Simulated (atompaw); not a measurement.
Pseudopotential generation for radium: PAW (atompaw), PBE, scalar-relativistic.

The input file (atompaw 4.2.0.5):

```
Ra 88
GGA-PBE scalarrelativistic loggrid 2001 logderivrange -2 5 176
7 7 6 4 0 0
7 1 0
6 2 0
0 0 0
c
c
c
c
c
c
v
c
c
c
c
c
v
c
c
c
v
c
2
3.00 2.70 2.45 2.75
y
4.15
n
y
1.75
n
y
0.3
n
custom rrkj vanderbiltortho gaussian
bessel
3.00
3.00
3.00
3.00
3.00
3.00
PWSCFOUT
UPFDX 0.0125d0 UPFXMIN -7.d0 UPFZMESH 88.d0
END
```

Command:

```bash
atompaw < Ra.input > Ra.log
```

Resulting log (summary file):

```
[... start of the log left out ...]
   Valence                  :     -872.93091088652500

 PAW parameters:
       lmax =            2
         rc =    3.0148020275862750
        irc =         1527
   rc_shape =    2.7176902524774609
    rc_vloc =    2.4668623444257300
    rc_core =    2.7555469164983912
   Vloc: truncated form - Vps(r)=A.sin(qr)/r for r<rc
   Projector type: RRKJ pseudization + Vanderbilt ortho.
   Gaussian compensation charge shape with gausstol =   1.0000E-04

 Number of basis functions     6
 No.   n  nodes  l      Energy         Cp coeff         Occ
  1    7    6    0   -0.2411979E+00  0.3213221E+01  0.2000000E+01
  2  999    7    0    0.4150000E+01  0.4073435E-01  0.0000000E+00
  3    7    5    1   -0.7413575E-01  0.9368700E+02  0.0000000E+00
  4  999    6    1    0.1750000E+01  0.2547920E+01  0.0000000E+00
  5    6    3    2   -0.9641899E-01  0.7646504E+03  0.0000000E+00
  6  999    4    2    0.3000000E+00  0.8839432E+02  0.0000000E+00

 Eigenvalues of overlap operator (in the basis of projectors):
    1       -4.05051014E+00
    2        1.11311456E-02
    3        3.99357589E-01
    4        1.66696478E+00
    5        1.08942327E+01
    6        5.38876092E+02

The overlap operator has at least one negative eigenvalue!
It might be not positive definite...
Program is stopping.
This probably means that your projectors are too similar
or that your PAW basis is incomplete.
Advice: try to change your input parameters (f.i. : reference energies).
```

The run stopped because the overlap operator built from these waves and projectors is not positive definite.

The run took about 9.3 s on one core of a shared server CPU.
